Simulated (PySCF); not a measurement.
A calculated (M06-2X, PySCF 2.14, cc-pVDZ-X2C, scalar relativity by spin-free X2C-1e) atom or ion has these occupied shells.

```json
{"shell": "1s α", "electrons": "1", "orbital energy (eV)": "-131838.8", "rms radius, mean of both spins (bohr)": "0.0141"}
{"shell": "1s β", "electrons": "1", "orbital energy (eV)": "-131838.8", "rms radius, mean of both spins (bohr)": "0.0141"}
{"shell": "2s α", "electrons": "1", "orbital energy (eV)": "-25240.1", "rms radius, mean of both spins (bohr)": "0.0570"}
{"shell": "2s β", "electrons": "1", "orbital energy (eV)": "-25240.1", "rms radius, mean of both spins (bohr)": "0.0570"}
{"shell": "2p α", "electrons": "3", "orbital energy (eV)": "-20800.0", "rms radius, mean of both spins (bohr)": "0.0545"}
{"shell": "2p β", "electrons": "3", "orbital energy (eV)": "-20800.0", "rms radius, mean of both spins (bohr)": "0.0545"}
{"shell": "3s α", "electrons": "1", "orbital energy (eV)": "-6530.3", "rms radius, mean of both spins (bohr)": "0.146"}
{"shell": "3s β", "electrons": "1", "orbital energy (eV)": "-6529.7", "rms radius, mean of both spins (bohr)": "0.146"}
{"shell": "3p α", "electrons": "3", "orbital energy (eV)": "-5303.6", "rms radius, mean of both spins (bohr)": "0.152"}
{"shell": "3p β", "electrons": "3", "orbital energy (eV)": "-5302.9", "rms radius, mean of both spins (bohr)": "0.152"}
{"shell": "3d α", "electrons": "5", "orbital energy (eV)": "-4228.6", "rms radius, mean of both spins (bohr)": "0.140"}
{"shell": "3d β", "electrons": "5", "orbital energy (eV)": "-4227.7", "rms radius, mean of both spins (bohr)": "0.140"}
{"shell": "4s α", "electrons": "1", "orbital energy (eV)": "-1744.0", "rms radius, mean of both spins (bohr)": "0.313"}
{"shell": "4s β", "electrons": "1", "orbital energy (eV)": "-1743.5", "rms radius, mean of both spins (bohr)": "0.313"}
{"shell": "4p α", "electrons": "3", "orbital energy (eV)": "-1339.3", "rms radius, mean of both spins (bohr)": "0.338"}
{"shell": "4p β", "electrons": "3", "orbital energy (eV)": "-1338.7", "rms radius, mean of both spins (bohr)": "0.338"}
{"shell": "4d α", "electrons": "5", "orbital energy (eV)": "-933.05", "rms radius, mean of both spins (bohr)": "0.353"}
{"shell": "4d β", "electrons": "5", "orbital energy (eV)": "-932.46", "rms radius, mean of both spins (bohr)": "0.353"}
{"shell": "4f α", "electrons": "7", "orbital energy (eV)": "-524.95", "rms radius, mean of both spins (bohr)": "0.346"}
{"shell": "4f β", "electrons": "7", "orbital energy (eV)": "-523.81", "rms radius, mean of both spins (bohr)": "0.346"}
{"shell": "5s α", "electrons": "1", "orbital energy (eV)": "-416.29", "rms radius, mean of both spins (bohr)": "0.637"}
{"shell": "5s β", "electrons": "1", "orbital energy (eV)": "-414.48", "rms radius, mean of both spins (bohr)": "0.637"}
{"shell": "5p α", "electrons": "3", "orbital energy (eV)": "-284.20", "rms radius, mean of both spins (bohr)": "0.718"}
{"shell": "5p β", "electrons": "3", "orbital energy (eV)": "-281.55", "rms radius, mean of both spins (bohr)": "0.718"}
{"shell": "5d α", "electrons": "5", "orbital energy (eV)": "-146.02", "rms radius, mean of both spins (bohr)": "0.846"}
{"shell": "5d β", "electrons": "5", "orbital energy (eV)": "-141.37", "rms radius, mean of both spins (bohr)": "0.846"}
{"shell": "6s α", "electrons": "1", "orbital energy (eV)": "-76.616", "rms radius, mean of both spins (bohr)": "1.42"}
{"shell": "6s β", "electrons": "1", "orbital energy (eV)": "-73.056", "rms radius, mean of both spins (bohr)": "1.42"}
{"shell": "6p α", "electrons": "3", "orbital energy (eV)": "-43.341", "rms radius, mean of both spins (bohr)": "1.76"}
{"shell": "6p β", "electrons": "3", "orbital energy (eV)": "-40.499", "rms radius, mean of both spins (bohr)": "1.76"}
{"shell": "5f α", "electrons": "7", "orbital energy (eV)": "-22.791", "rms radius, mean of both spins (bohr)": "1.35"}
{"shell": "5f β", "electrons": "2", "orbital energy (eV)": "-19.261", "rms radius, mean of both spins (bohr)": "1.35"}
```

Problem. Name the element and its charge.

Solution. Bk²⁺ (berkelium, charge +2), in [Rn] 5f9, one real determinant.
